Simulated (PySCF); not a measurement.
# Two-dimensional NMR puzzle

Compound of formula C$_{4}$H$_{9}$F$_{3}$N$_{2}$Si. Correlations simulated from computed shifts and the bond graph:

HSQC (one-bond C–H):
```
  δH    δC
2.64  34.7
1.13  10.5
```

COSY cross peaks (H two or three bonds apart, from the bond graph; peaks can be absent where the dihedral angle is near 90°):
```
  δH    δH
2.64  1.13
```

HMBC (two and three bonds, from the bond graph):
```
  δH                  δC
5.43               174.0
2.64  174.0, 125.1, 10.5
1.13         174.0, 34.7
```

Carbons without hydrogens: δ 174.0, 125.1.

Computed data (PySCF 2.14.0 with density-fitted response routines): geometry from GFN2-xTB, shielding tensors at PBE0/pcSseg-1 (GIAO). Isolated molecule, averaged over atoms made equivalent by symmetry, fast rotation or ring inversion, one conformer, relativity neglected.

Shifts are taken against calculated references (same method and geometry level): TMS for ¹H (σref 31.72) and ¹³C (σref 186.93).

Exchangeable hydrogens are left out of these lists.

**Question.** Work out the connectivity.

**Answer.** `InChI=1S/C4H9F3N2Si/c1-2-3(9-10-8)4(5,6)7/h2,8,10H2,1H3/b9-3-`.

Atom-mapped SMILES (the numbers label the heavy atoms): `[CH3:1][CH2:2]/[C:3](=[N:4]/[SiH2:5][NH2:6])[C:7]([F:8])([F:9])[F:10]`. Hydrogens are named by the atom that carries them.

δC 174.0 is C3, a C=N carbon. δC 125.1 is C7, a CF3 carbon. δC 34.7 is C2, an sp3 CH2 (δH 2.64). δC 10.5 is C1, a methyl carbon (δH 1.13). HMBC from δH 5.43 reaches the proton-free carbon C3. HMBC from δH 2.64 reaches the proton-free carbons C3, C7. HMBC from δH 1.13 reaches the proton-free carbon C3. COSY links 2.64–1.13.

This is the structure that produced the data.

The OH or NH signal is concentration- and solvent-dependent in practice; the value given is the gas-phase one. Shifts are as computed. Against solution values, carbons near 30 ppm lie about +3 ppm off and those near 130 ppm about +5 ppm. Of 1211 compounds with measured shifts, 218 miss one by over three times the rms of a fit or turn the order of signals round; such compounds aren't used in these exercises.

The PBE0/pcSseg-1 NMR shielding run behind this (19 atoms in its input) needed 83 s of wall time on one thread of Arm Neoverse N1, with a peak memory of 0.97 GiB. The host was shared with other jobs.
